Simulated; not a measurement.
Results of a calculation; reference values are marked as such.
Question: Coulomb parameter of the 6d shell of the bohrium ion Bh3+ in the model configuration [Rn] 5f14 6d2 7p2, as a second difference U = [E(n + 0.5) + E(n - 0.5) - 2 E(n)] / (0.5)^2 with all orbitals relaxed. "Bare": the charge of the atom changes with n. "Screened": the 7p shell takes up the change at fixed total charge, which measures U(6d,6d) + U(7p,7p) - 2 U(6d,7p). Code: a radial shooting solver on a logarithmic mesh with Libxc functionals. Model: scalar-relativistic Kohn-Sham, SCAN, spin-unpolarised, spherical densities, finite nucleus; meta-GGA in the generalised Kohn-Sham scheme; Fermi nuclear charge, rms radius 5.97 fm (estimated from 0.836 A^(1/3) + 0.57 fm). Estimate both.

Answer: U(bare) = 11.194 eV, U(screened by 7p) = 1.206 eV, against the Slater integral F0(6d,6d) = 13.626 eV with frozen orbitals.

Timing: 5 timed runs behind this took 0.23 s of wall time each, on one thread (processor not recorded).
